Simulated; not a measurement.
The same ligand exchange along the group Mg, Zn, Cd.

Computed with an electronic-structure code on PBE0-D4/def2-TZVP structures; ΔE is electronic, products minus reactants. CBS: MP2 limit from def2 TZ/QZ plus the TZ coupled-cluster correction, frozen cores. This one scheme is used for every species. Functionals use def2-TZVPP. Elements past krypton have def2 core potentials. For Cd, Mg outer-core shells are correlated without core-valence functions, which leaves a few kJ/mol of doubt a bond. Scalar relativity is left out up to krypton. Each species was taken in one conformer, which may not be the lowest.

```tsv
reaction	CCSD(T)/CBS(def2) (eV)
`C[S][Mg][NH2]` + H–F → `C[S][Mg][F]` + NH₃	?
`C[S][Zn][NH2]` + H–F → `C[S][Zn][F]` + NH₃	-0.59
`C[S][Cd][NH2]` + H–F → `C[S][Cd][F]` + NH₃	-0.50
```

Problem. Fill in the missing values. (An estimate is asked.)

Solution. Computed: `C[S][Mg][NH2]` + H–F → `C[S][Mg][F]` + NH₃: -1.23 eV.

Largest T1 diagnostic: 0.015, for `C[S][Zn][F]`.

Wall times of runs on species here: PBE0-D4/def2-TZVP vibrational analysis (8 runs), 1.2 s to 2.2 min each. They ran on 2 to 4 threads of various AMD EPYC and Arm Neoverse processors (where recorded). Some shared hosts; development build.
